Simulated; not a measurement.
Input (SVWN5/def2-TZVP):

Input:
```yaml
crystal:
  periodic: [false, false, false]
  atoms:
    - {symbol: Cd, position_ang: [-0.00000000, -0.00000000, -0.59277623]}
    - {symbol: Cl, position_ang: [0.00000000, 0.00000000, 1.67372111]}
basis:
  gaussian:
    orbitals: def2-TZVP
hamiltonian:
  xc: {name: SVWN5}
total_charge: 1
relax: {f_tol: 0.003, max_steps: 100}
```

Output:

```
Functional definition: SVWN5
integrals: 0.02 GiB planned
625 factors; their error is unknown
mean field: 0.15 GiB planned
mean field evaluation 1: about -17019.0664 eV, gradient 7.0e1 eV
mean field evaluation 2: about -16839.5471 eV, gradient 2.0e2 eV
mean field evaluation 4: about -17029.1062 eV, gradient 2.7e1 eV
mean field evaluation 8: about -17031.6322 eV, gradient 1.2e-1 eV
mean field evaluation 16: about -17031.6289 eV, gradient 2.0e-5 eV
mean field evaluation 32: about -17022.2088 eV, gradient 1.0e0 eV
mean field -17031.62892766 eV, -625.9008186386 hartree, gradient 2.0e-5 eV, S^2 0.000000; 3 other end points of the search recorded, 0 dependent functions left out
the calculation of the forces begins
reference -17031.62896285 eV, -625.9008199320 hartree; 18, 18 occupied and 59, 59 virtual orbitals, 625 factors
relax step   1: F+E_penalty+E_count = -17031.62892766 eV  Δ(F+E_penalty+E_count) = +0.000e0 eV  max|allowed force component| = 7.124e-1 eV/Å  Δτ_max = 0.0000 Å  (94 SCF iters, accepted)
these checks for a lower state are left out or cut short: starts, cluster_reference, orbital_swaps, neighbouring_geometries, increment
integrals: 0.02 GiB planned
625 factors; their error is unknown
mean field: 0.15 GiB planned
mean field -17031.64819415 eV, -625.9015266693 hartree, gradient 1.5e-5 eV, S^2 0.000000; 0 other end points of the search recorded, 0 dependent functions left out
the calculation of the forces begins
reference -17031.64822917 eV, -625.9015279562 hartree; 18, 18 occupied and 59, 59 virtual orbitals, 625 factors
relax step   2: F+E_penalty+E_count = -17031.64819415 eV  Δ(F+E_penalty+E_count) = -1.927e-2 eV  max|allowed force component| = 6.167e-2 eV/Å  Δτ_max = 0.0241 Å  (31 SCF iters, accepted)
these checks for a lower state are left out or cut short: starts, cluster_reference, orbital_swaps, neighbouring_geometries, increment
integrals: 0.02 GiB planned
625 factors; their error is unknown
mean field: 0.15 GiB planned
mean field -17031.64831906 eV, -625.9015312597 hartree, gradient 1.5e-5 eV, S^2 0.000000; 0 other end points of the search recorded, 0 dependent functions left out
the calculation of the forces begins
reference -17031.64835407 eV, -625.9015325460 hartree; 18, 18 occupied and 59, 59 virtual orbitals, 625 factors
relax step   3: F+E_penalty+E_count = -17031.64831906 eV  Δ(F+E_penalty+E_count) = -1.249e-4 eV  max|allowed force component| = 3.583e-3 eV/Å  Δτ_max = 0.0021 Å  (31 SCF iters, accepted)
these checks for a lower state are left out or cut short: starts, cluster_reference, orbital_swaps, neighbouring_geometries, increment
integrals: 0.02 GiB planned
625 factors; their error is unknown
mean field: 0.15 GiB planned
mean field evaluation 64: about -17031.6483 eV, gradient 1.5e-5 eV
mean field -17031.64831942 eV, -625.9015312728 hartree, gradient 1.5e-5 eV, S^2 0.000000; 0 other end points of the search recorded, 0 dependent functions left out
the calculation of the forces begins
reference -17031.64835442 eV, -625.9015325591 hartree; 18, 18 occupied and 59, 59 virtual orbitals, 625 factors
relax step   4: F+E_penalty+E_count = -17031.64831942 eV  Δ(F+E_penalty+E_count) = -3.566e-7 eV  max|allowed force component| = 1.369e-3 eV/Å  Δτ_max = 0.0002 Å  (19 SCF iters, accepted)
integrals: 0.02 GiB planned
625 factors; their error is unknown
mean field: 0.15 GiB planned
mean field -17031.64831942 eV, -625.9015312728 hartree, gradient 1.9e-5 eV, S^2 0.000000; 1 other end points of the search recorded, 0 dependent functions left out
the calculation of the forces begins
reference -17031.64835442 eV, -625.9015325591 hartree; 18, 18 occupied and 59, 59 virtual orbitals, 625 factors
Total energy: -17031.64835442 eV, -625.9015325591 hartree
Atom 0 at     0.000000     0.000000    -0.566678 Å, force     0.000000    -0.000000     0.001369 eV/Å
Atom 1 at    -0.000000    -0.000000     1.647623 Å, force    -0.000000     0.000000    -0.001369 eV/Å
Dipole moment:     0.000000     0.000000    -0.854139 e Å
```
